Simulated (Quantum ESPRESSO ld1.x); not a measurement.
Input file for ld1.x (Quantum ESPRESSO 7.5):

```
 &input
    atom='Rb',
    iswitch=1,
    rel=2,
    dft='PBESOL',
    config='[Ar] 3d10 4s2 4p3',
    rel_dist='energy',
    verbosity='high',
    lsmall=.true.,
    prefix='ld1',
    max_out_wfc=37,
    file_charge='ld1.rho',
 /
```

Command: `OMP_NUM_THREADS=1 ld1.x < ld1.in > ld1.out`

It prints (banner and zero overlaps left out):

```
     Program LD1 v.7.5 starts

     --------------------------- All-electron run ----------------------------

     dirac relativistic calculation

     atomic number is 37.00
     dft =PBESOL   lsd =0 sic =0 latt =0  beta=0.20 tr2=1.0E-14
     Exchange-correlation= PBESOL
                           (   1   4  10   8   0   0   0)
     mesh =2029 r(mesh) = 100.79433 a.u. xmin = -8.00 dx = 0.00800
     1 Ry =  13.60569312 eV, c = 137.03599908

     n l j   nl                  e(Ry)          e(Ha)          e(eV)
     Spin orbit split results
     1 0 0.5 1S 1( 2.00)   -1107.701960209    -553.850980104 -15071.0529423
     2 0 0.5 2S 1( 2.00)    -151.315994980     -75.657997490  -2058.7589923
     2 1 0.5 2P 1( 2.00)    -137.641911972     -68.820955986  -1872.7136152
     2 1 1.5 2P 1( 4.00)    -133.177903035     -66.588951518  -1811.9776795
     3 0 0.5 3S 1( 2.00)     -25.693147717     -12.846573858   -349.5730832
     3 1 0.5 3P 1( 2.00)     -20.792399455     -10.396199727   -282.8950063
     3 1 1.5 3P 1( 4.00)     -20.119524513     -10.059762257   -273.7400763
     3 2 1.5 3D 1( 4.00)     -11.533149277      -5.766574639   -156.9164898
     3 2 2.5 3D 1( 6.00)     -11.418410853      -5.709205427   -155.3553940
     4 0 0.5 4S 1( 2.00)      -5.761109660      -2.880554830    -78.3838901
     4 1 0.5 4P 1( 2.00)      -4.501800513      -2.250900257    -61.2501163
     4 1 1.5 4P 1( 1.00)      -4.414687289      -2.207343645    -60.0648805
     Averaged results
     1 0     1S 1( 2.00)   -1107.701960209    -553.850980104 -15071.0529423
     2 0     2S 1( 2.00)    -151.315994980     -75.657997490  -2058.7589923
     2 1     2P 1( 6.00)    -134.665906014     -67.332953007  -1832.2229914
     3 0     3S 1( 2.00)     -25.693147717     -12.846573858   -349.5730832
     3 1     3P 1( 6.00)     -20.343816160     -10.171908080   -276.7917196
     3 2     3D 1(10.00)     -11.464306223      -5.732153111   -155.9798323
     4 0     4S 1( 2.00)      -5.761109660      -2.880554830    -78.3838901
     4 1     4P 1( 3.00)      -4.443725031      -2.221862515    -60.4599591

     final scf error:  6.8E-15 reached in  37 iterations

     Etot =   -5950.065707 Ry,   -2975.032854 Ha,  -80954.768072 eV

     Ekin =    6119.650763 Ry,    3059.825381 Ha,   83262.090300 eV
     Encl =  -14246.893985 Ry,   -7123.446993 Ha, -193838.867516 eV
     Eh   =    2371.878298 Ry,    1185.939149 Ha,   32271.048252 eV
     Exc  =    -194.700783 Ry,     -97.350392 Ha,   -2649.039109 eV

     normalization and overlap integrals

     s(1S/1S) =  1.000000  <r> =   0.0403  <r2> =    0.0022  r(max) =   0.0264
     LC norm =  0.98195623 + SC norm =  0.01804377 =  1.00000000
     s(2S/2S) =  1.000000  <r> =   0.1776  <r2> =    0.0373  r(max) =   0.1497
     LC norm =  0.99639322 + SC norm =  0.00360678 =  1.00000000
     s(2P/2P) =  1.000000  <r> =   0.1523  <r2> =    0.0285  r(max) =   0.1178
     LC norm =  0.99639472 + SC norm =  0.00360528 =  1.00000000
     s(2P/2P) =  1.000000  <r> =   0.1564  <r2> =    0.0299  r(max) =   0.1206
     LC norm =  0.99648843 + SC norm =  0.00351157 =  1.00000000
     s(3S/3S) =  1.000000  <r> =   0.5103  <r2> =    0.2992  r(max) =   0.4516
     LC norm =  0.99910177 + SC norm =  0.00089823 =  1.00000000
     s(3P/3P) =  1.000000  <r> =   0.5111  <r2> =    0.3055  r(max) =   0.4409
     LC norm =  0.99915313 + SC norm =  0.00084687 =  1.00000000
     s(3P/3P) =  1.000000  <r> =   0.5215  <r2> =    0.3178  r(max) =   0.4480
     LC norm =  0.99917842 + SC norm =  0.00082158 =  1.00000000
     s(3D/3D) =  1.000000  <r> =   0.5206  <r2> =    0.3314  r(max) =   0.3911
     LC norm =  0.99929404 + SC norm =  0.00070596 =  1.00000000
     s(3D/3D) =  1.000000  <r> =   0.5243  <r2> =    0.3360  r(max) =   0.3942
     LC norm =  0.99930125 + SC norm =  0.00069875 =  1.00000000
     s(4S/4S) =  1.000000  <r> =   1.3610  <r2> =    2.0899  r(max) =   1.2276
     LC norm =  0.99981773 + SC norm =  0.00018227 =  1.00000000
     s(4P/4P) =  1.000000  <r> =   1.4998  <r2> =    2.5536  r(max) =   1.3299
     LC norm =  0.99984804 + SC norm =  0.00015196 =  1.00000000
     s(4P/4P) =  1.000000  <r> =   1.5239  <r2> =    2.6353  r(max) =   1.3513
     LC norm =  0.99985178 + SC norm =  0.00014822 =  1.00000000

     LC charge = 32.92083251 + SC charge =  0.07916749 = 33.00000000

     ------------------------ End of All-electron run ------------------------
```

Run on one thread of a shared host, so times are rough (Intel(R) Xeon(R) Processor @ 2.60GHz): 0.74 s of CPU time, 0.78 s wall, 37 iterations on 2029 mesh points.
